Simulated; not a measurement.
Charge is removed step by step from the 7s level of neutral livermorium, starting from [Rn] 5f14 6d10 7s2 7p4. All-electron calculation, scalar-relativistic Kohn-Sham, LDA (Slater exchange, Perdew-Wang correlation), spin-unpolarised, spherical densities, finite nucleus; Fermi nuclear charge, rms radius 6.12 fm (estimated from 0.836 A^(1/3) + 0.57 fm). Program: a radial shooting solver on a logarithmic mesh with Libxc functionals. At the starting occupation the eigenvalue is -21.719 eV. Estimate the energy to remove one whole electron from this level, the eigenvalue at the end, and how far E(n) bends from a straight line.

Answer. Delta-SCF 26.248 eV; final eigenvalue -30.998 eV; the deviation from the straight line is -1.161 eV at 0.5 electron removed, the largest on the grid computed. Slater's transition state (half an electron removed) gives 26.216 eV. Integrating minus the eigenvalue over the occupation (Janak's theorem) gives 26.263 eV. In this scalar-relativistic scheme the density is built from large components alone, so the theorem holds only approximately. The mean slope of the eigenvalue, de/dn, is 9.28 eV per electron.

Timing: 5 timed runs behind this took 0.24 to 0.26 s of wall time each (median 0.24 s), on one thread (processor not recorded).
